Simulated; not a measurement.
Results of a calculation; reference values are marked as such.
Sum of <r^2> over all electrons (bohr^2) across the periodic table, ions of charge +3 in their NIST ground configurations, period by period with the f blocks last; some elements are not shown. Level of theory: Dirac Kohn-Sham, BLYP, spin-unpolarised, spherical densities, finite nucleus; open shells are shared between the two j in proportion to 2j + 1; Fermi nuclear charge, rms radius of each element as measured or else 0.836 A^(1/3) + 0.57 fm (a radial shooting solver on a logarithmic mesh with Libxc functionals).

B 0.289  C 2.13  N 3.02  O 3.41  F 3.61  Ne 3.70
Mg 3.72  Al 3.68  Si 6.84  P 8.80  S 10.5  Cl 11.5  Ar 12.1
K 12.4  Ca 12.5  Sc 12.5  Ti 13.0  V 13.3  Cr 13.4  Mn 13.4  Fe 13.3  Co 13.2  Ni 13.1  Cu 12.9  Zn 12.8  Ga 12.6  Ge 14.8  As 16.4  Se 18.5  Br 20.0  Kr 21.1
Rb 21.8  Sr 22.3  Zr 24.3  Nb 25.4  Mo 26.0  Tc 26.3  Ru 26.5  Rh 26.5  Pd 26.4  Ag 26.2  Cd 26.0  In 25.7  Sn 28.1  Sb 30.1  Te 32.9  I 34.9  Xe 36.4
Cs 37.6  Ba 38.4  Lu 32.0  Hf 33.8  Ta 35.1  W 36.1  Re 36.8  Os 37.2  Ir 37.5  Pt 37.7  Au 37.8  Hg 37.7  Tl 37.7  Pb 39.6  Bi 41.3  Po 44.4  At 46.8  Rn 48.7
Fr 50.2  Ra 51.3  Lr 46.7  Rf 51.4  Db 50.6  Sg 51.9  Bh 52.9  Hs 55.4
La 38.9  Ce 38.5  Pr 38.0  Nd 37.4  Pm 36.9  Sm 36.4  Eu 35.8  Gd 35.3  Tb 34.8  Dy 34.3  Ho 33.8  Er 33.4  Tm 32.9  Yb 32.4
Ac 52.2  Th 52.5  Pa 52.5  U 52.3  Np 51.9  Pu 51.5  Am 51.0  Cm 50.5  Bk 50.0  Cf 49.4  Es 48.9  Fm 48.3  Md 47.8  No 47.2

Run times: 102 timed runs behind this took 0.03 to 3.4 s of wall time each (median 0.15 s), on one thread (processor not recorded).
